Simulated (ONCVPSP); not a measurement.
## Ranking ONCV potentials for francium (Fr)

All share these settings but for the change named:

- Element: francium (Fr)
- Generator: ONCVPSP 4.0.1
- Type: optimised norm-conserving Vanderbilt (ONCV)
- Functional: PBE
- Relativity: scalar-relativistic
- Frozen core: [Xe] 4f14 5d10
- Valence charge: 9
- Reference configuration: 6s2 6p6 7s0.5 (charge +0.5)
- Partial waves: 6s+7s: rc 2.70 bohr, ncon 4, nbas 8, qcut 5.8 1/bohr, 2 projectors; 6p: rc 2.95 bohr, ncon 4, nbas 8, qcut 4.4 1/bohr, 1 projector; d scattering state at 0.06 Ha: rc 2.35 bohr, ncon 4, nbas 8, qcut 4.5 1/bohr, 1 projector
- Local potential: polynomial inside 2.25 bohr (lpopt 5, dvloc0 2 Ha)
- Core correction: polynomial model core, fcfact 0.35

Test errors are all-electron minus pseudo excitation energies from the reference, over 6s2 6p6 7s1; 6s2 6p6 7s0; 6s2 6p6 7s0 7p1; 6s2 6p6 6d1 7s0. None of these files shows a bound ghost.

The base gives 2.4 meV.

Of 9 variants that were run, those that failed, showed a ghost or another fault, or gave nearly equal values are left out.

Question: Rank these variants by their largest absolute test error, smallest first.
A. local potential polynomial inside 2.25 bohr (lpopt 5, dvloc0 8 Ha)
B. local potential polynomial inside 2.25 bohr (lpopt 5, dvloc0 3 Ha)
C. local potential polynomial inside 2.25 bohr (lpopt 5, dvloc0 9 Ha)

Answer: C (1.4 meV), A (2.1 meV), B (9.3 meV).

Run times: 4 timed runs behind this took 6.5 to 6.6 s of wall time each, on one thread (processor not recorded).
